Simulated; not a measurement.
The numbers below are computed, except where a source is named.
Numerical settings for neutral flerovium, [Rn] 5f14 6d10 7s2 7p2. Level of theory: Dirac Kohn-Sham, PBE, spin-unpolarised, spherical densities, finite nucleus; open shells fill j = l - 1/2 first; Fermi nuclear charge, rms radius 6.1 fm (estimated from 0.836 A^(1/3) + 0.57 fm) (a radial shooting solver on a logarithmic mesh with Libxc functionals). The defaults (mesh step 0.008 in ln r, mesh end at 40 bohr or more with all orbitals vanishing there, Anderson mixing 0.5 over 9 steps, residual threshold near 1e-9 with the energy settled to 1e-9 hartree or 1e-11 of itself, here a cap of 83 iterations) give E = -49746.236 hartree and 7p1/2 at -4.920 eV in 15 iterations. Run on one thread of a shared host, so times are rough (Intel(R) Xeon(R) 6975P-C): 0.18 s of CPU time, 0.18 s wall, 15 iterations on 2440 mesh points. Changes against that run (0 stands for a change within the tolerance of the run):

[
 {"setting": "mesh step in ln r 0.2", "iterations": "4", "converged": "no", "E (mhartree)": "diverged", "e(7p1/2) (meV)": "-", "CPU (s)": "0.01"},
 {"setting": "mesh step in ln r 0.03", "iterations": "15", "converged": "yes", "E (mhartree)": "+0.0523", "e(7p1/2) (meV)": "0", "CPU (s)": "0.05"},
 {"setting": "mesh step in ln r 0.08", "iterations": "2", "converged": "no", "E (mhartree)": "diverged", "e(7p1/2) (meV)": "-", "CPU (s)": "0.02"},
 {"setting": "mesh end (bohr) 3", "iterations": "14", "converged": "level above zero", "E (mhartree)": "+2.66e+03", "e(7p1/2) (meV)": "+2.45e+04", "CPU (s)": "0.14"},
 {"setting": "mesh end (bohr) 2", "iterations": "14", "converged": "level above zero", "E (mhartree)": "+2.43e+04", "e(7p1/2) (meV)": "+1.3e+05", "CPU (s)": "0.13"},
 {"setting": "residual threshold 0.1", "iterations": "9", "converged": "yes", "E (mhartree)": "0", "e(7p1/2) (meV)": "+1.37", "CPU (s)": "0.13"},
 {"setting": "residual threshold 1e-16", "iterations": "83", "converged": "no", "E (mhartree)": "0", "e(7p1/2) (meV)": "0", "CPU (s)": "0.45"},
 {"setting": "mixing 0.2", "iterations": "18", "converged": "yes", "E (mhartree)": "0", "e(7p1/2) (meV)": "0", "CPU (s)": "0.21"},
 {"setting": "linear mixing, mixing 0.8", "iterations": "83", "converged": "no", "E (mhartree)": "+15.8", "e(7p1/2) (meV)": "-460", "CPU (s)": "1.2"},
 {"setting": "linear mixing, mixing 0.5", "iterations": "31", "converged": "yes", "E (mhartree)": "0", "e(7p1/2) (meV)": "0", "CPU (s)": "0.29"},
 {"setting": "mixing history 3", "iterations": "17", "converged": "yes", "E (mhartree)": "0", "e(7p1/2) (meV)": "0", "CPU (s)": "0.19"},
 {"setting": "iteration cap 8", "iterations": "8", "converged": "no", "E (mhartree)": "0", "e(7p1/2) (meV)": "+1.37", "CPU (s)": "0.11"}
]

Settled on a wrong energy, with an occupied level pushed above zero by the early mesh end: mesh end (bohr) 3 (+2.66 hartree); mesh end (bohr) 2 (+24.3 hartree). Apart from these: no run marked as converged misses the energy by more than 1 mhartree. A mesh that ends early acts as a hard wall.
